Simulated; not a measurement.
`C=N[SiH2][SbH2]` + H₂ → `[SiH3][SbH2]` + `C=N`  (hydrogenolysis of the Si–N bond)

Gas-phase electronic energies from the program, PBE0-D4/def2-TZVP geometries. CCSD(T)/CBS adds triple-zeta CCSD(T) − MP2 to the extrapolated MP2 energy (def2 sets, frozen cores). This one scheme is used for every species. DFT in def2-TZVPP. B3LYP here is the variant with VWN-RPA as its local correlation; programs differ in this. Elements past krypton have def2 core potentials. For Sb outer-core shells are correlated without core-valence functions, which leaves a few kJ/mol of doubt a bond. One conformer a species, not always the lowest.

| level | ΔE (kcal/mol) | difference from CCSD(T)/CBS |
| --- | --- | --- |
| PBE0-D4 | 3.6 | -0.7 |
| ωB97X-V | 3.1 | -1.2 |
| ωB97M-V | 3.9 | -0.4 |
| B2PLYP | 3.3 | -1.0 |
| PBE0 | 1.9 | -2.4 |
| B3LYP | 1.7 | -2.6 |
| MP2/def2-TZVPP | 6.0 | 1.7 |
| CCSD(T)/def2-TZVPP | 3.2 | -1.1 |
| HF/CBS(def2) | -1.0 | -5.3 |
| CCSD/CBS(def2) | 3.0 | -1.3 |
| CCSD(T)/CBS | 4.3 | 0 |

Largest T1 diagnostic among the species: 0.014.

From PBE to PBE0 (25 % exact exchange), in def2-TZVPP and without D4, ΔE moves by −0.9 kcal/mol. The D4 term adds +3.1 kcal/mol with B3LYP and +1.7 kcal/mol with PBE0; it sums over pairs of atoms, weighted by their polarisabilities, and B3LYP, whose exchange is more repulsive, gets the larger term.

CCSD(T)/CBS has its own doubt, a few kJ/mol and more with outer-core shells, so smaller differences from it don't rank the levels.

Wall-clock times of runs on species here (2 to 10 atoms): PBE0-D4/def2-TZVPP single point (4 runs), 0.05 to 2.4 s each; CCSD(T)/def2-TZVPP single point (4 runs), 0.1 s to 2.2 min each. They ran on 2 to 4 threads of Arm Neoverse V2 (where recorded). Some hosts were shared, so the times are rough. The program was a development build.
